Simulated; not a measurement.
Cs3+, configuration [Kr] 4d10 5s2 5p4 (the NIST ground configuration). Calculated with a radial shooting solver on a logarithmic mesh with Libxc functionals: Dirac Kohn-Sham, BLYP, spin-unpolarised, spherical densities, point nucleus; open shells are shared between the two j in proportion to 2j + 1.

Spin-orbit splittings of the eigenvalues, e(l+1/2) - e(l-1/2), with zeta = 2 splitting/(2l+1) and mean radii in bohr:

shell  occ.  splitting (eV)  zeta (eV)  <r> j=l-1/2  <r> j=l+1/2
2p        6           352.4      235.0      0.09402      0.09991
3p        6           67.53      45.02       0.2887       0.3005
3d       10           14.34      5.736       0.2714       0.2751
4p        6           13.83      9.219       0.7200       0.7475
4d       10           2.301     0.9205       0.8282       0.8384
4f        0          0.1344    0.03841        1.568        1.583
5p        4           1.998      1.332        1.872        1.943

Time and hardware: the run behind this needed 0.11 s of wall time on one thread (processor not recorded).
